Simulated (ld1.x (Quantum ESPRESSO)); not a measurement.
**Configuration tests for Tb (Z = 65) (ultrasoft)**

Tb (Z = 65), ultrasoft, made with ld1.x (Quantum ESPRESSO) 7.5 (PBE, scalar-relativistic). Core [Kr] 4d10, reference 4f8 5s2 5p6 5d1 6s2 6p0. Waves: 5s (bound): rcut 1.80, rcutus 2.30 bohr; 6s (bound): rcut 1.80, rcutus 2.30 bohr; 5p (bound): rcut 2.35, rcutus 3.05 bohr; 6p (bound, empty): rcut 2.35, rcutus 3.05 bohr; 5d (bound): rcut 2.85, rcutus 3.50 bohr; 5d channel at 0.3 Ry: rcut 2.85, rcutus 3.50 bohr; 4f (bound): rcut 1.20, rcutus 1.40 bohr; 4f channel at 4.55 Ry: rcut 1.20, rcutus 1.40 bohr. Local part: all-electron potential smoothed inside 2.55 bohr (lloc = -1). Core correction: a·sin(br)/r model core inside 1.10 bohr. Augmentation charge: PSQ, radius 1.20 bohr.

Energies are relative to the spin-unpolarised reference configuration 4f8 5s2 5p6 5d1 6s2 6p0; without spin polarisation the order of configurations can differ from experiment. Not all tests gave a result: test run stopped at test 4 of 7 (negative rho).

Its overlap operator is not positive definite in a basis up to 400 Ry (lowest eigenvalue s -0.02, p -63.15), so the file is unfit for use: the generalised eigenproblem breaks down once the basis is large enough, and its test numbers describe a broken file.

| valence configuration | charge | ΔE all-electron (eV) | error AE − PS (meV) |
| --- | --- | --- | --- |
| 4f9 5s2 5p6 5d0 6s2 6p0 | 0 | -4.102 | -292 |
| 4f9 5s2 5p6 5d0 6s1 6p0 | +1 | 2.061 | -269 |
| 4f9 5s2 5p6 5d0 6s0 6p0 | +2 | 13.585 | -210 |

Levels in the configuration 4f9 5s2 5p6 5d0 6s1 6p0:

```tsv
level	all-electron (eV)	pseudo (eV)
4f	-9.381	-8.978
5s	-53.900	-52.745
5p	-31.230	-30.653
6s	-8.739	-8.696
```

The ghost test of this file was not conclusive.

Timing: the calculation behind this took 2.6 s of wall time on one thread (processor not recorded).
